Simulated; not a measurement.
Results of a calculation; reference values are marked as such.
The uranium ion U+, 91 electrons, occupied as [Rn] 5f3 6d1 7p1 (not the ground configuration). Level of theory: scalar-relativistic Kohn-Sham, LDA (Slater exchange, Perdew-Wang correlation), spin-unpolarised, spherical densities, point nucleus (a radial shooting solver on a logarithmic mesh with Libxc functionals).

Unscreened Slater integrals over Kohn-Sham orbitals (eV).

integral     value
F0(7p,7p)   5.0017
F2(7p,7p)   2.7650
F0(7p,6d)   5.8973
F2(7p,6d)   2.3533
G1(7p,6d)   1.5287
G3(7p,6d)   1.1334
F0(7p,5f)   6.3809
F2(7p,5f)   1.2258
G2(7p,5f)  0.33918
G4(7p,5f)  0.30200
F0(7p,6p)   6.2698
F2(7p,6p)   1.5166
G0(7p,6p)  0.26469
G2(7p,6p)  0.36713
F0(6d,6d)   8.5151
F2(6d,6d)   4.4700
F4(6d,6d)   2.9568
F0(6d,5f)   10.438
F2(6d,5f)   3.6192
F4(6d,5f)   1.9868
G1(6d,5f)   2.4626
G3(6d,5f)   1.7558
G5(6d,5f)   1.2981
F0(6d,6p)   10.101
F2(6d,6p)   4.6199
G1(6d,6p)   4.8674
G3(6d,6p)   3.0470
F0(5f,5f)   17.065
F2(5f,5f)   8.3026
F4(5f,5f)   5.3484
F6(5f,5f)   3.8990
F0(5f,6p)   14.706
F2(5f,6p)   6.8220
G2(5f,6p)   4.9958
G4(5f,6p)   3.6023
F0(6p,6p)   13.527
F2(6p,6p)   7.3879

Derived for the open shells (J is the average intra-shell exchange parameter used in DFT+U). 5f: F4/F2 = 0.644, F6/F2 = 0.470, J = (286 F2 + 195 F4 + 250 F6)/6435 = 0.6826 eV. 6d: Racah B = F2/49 - 5 F4/441 = 0.05770 eV, C = 35 F4/441 = 0.2347 eV, C/B = 4.07, F4/F2 = 0.661, J = (F2 + F4)/14 = 0.5305 eV. 7p: J = F2/5 = 0.5530 eV.

The calculation behind this needed 0.23 s of wall time on one thread (processor not recorded).
